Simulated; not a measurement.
Values are calculated unless marked as measured or tabulated.
At76+, configuration [He] 2s2 2p5. Code: a radial shooting solver on a logarithmic mesh with Libxc functionals. Model: non-relativistic Kohn-Sham, LDA (Slater exchange, Perdew-Wang correlation), spin-unpolarised, spherical densities, point nucleus; relativity is left out, which matters for an element this heavy.

Unscreened Slater integrals over Kohn-Sham orbitals (cm^-1). Empty in this configuration: 3s.

integral        value
F0(2p,2p)     3234200
F2(2p,2p)     1557300
F0(2p,2s)     2905200
G1(2p,2s)     1601600
F0(2p,1s)     4346900
G1(2p,1s)      871040
F0(2p,3s)     1525900
G1(2p,3s)      164270
F0(2s,2s)     2704300
F0(2s,1s)     3778200
G0(2s,1s)      383080
F0(2s,3s)     1482800
G0(2s,3s)      129860
F0(1s,1s)  1.1573e+07
F0(1s,3s)     1746700
G0(1s,3s)       96674
F0(3s,3s)     1167000

Derived for the open shells (J is the average intra-shell exchange parameter used in DFT+U). 2p: J = F2/5 = 311500 cm^-1.

Time and hardware: the calculation behind this took 0.04 s on one thread (processor not recorded).
